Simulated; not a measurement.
Problem. Name a neutral molecule of C, N, Si and H with HOMO–LUMO gap (ωB97M-V/def2-TZVPP) between 10.85 and 11.15 eV and size of the dipole moment (ωB97M-V/def2-TZVPP) between 2.00 and 2.30 D (PBE0-D4/def2-TZVP geometry).

Solution. `[SiH3]C1=NC1` (11.03 eV, 2.13 D); `C[SiH]1CN1` (10.93 eV, 2.08 D). Other molecules can fit too; these were computed, each in one conformer that needn't be the lowest.

Wall times of runs on species here: PBE0-D4/def2-TZVP vibrational analysis (2 runs), 68 s to 2.6 min each. They ran on 2 threads of Arm Neoverse V2 or Intel Xeon 6975P-C. Shared hosts; development build.
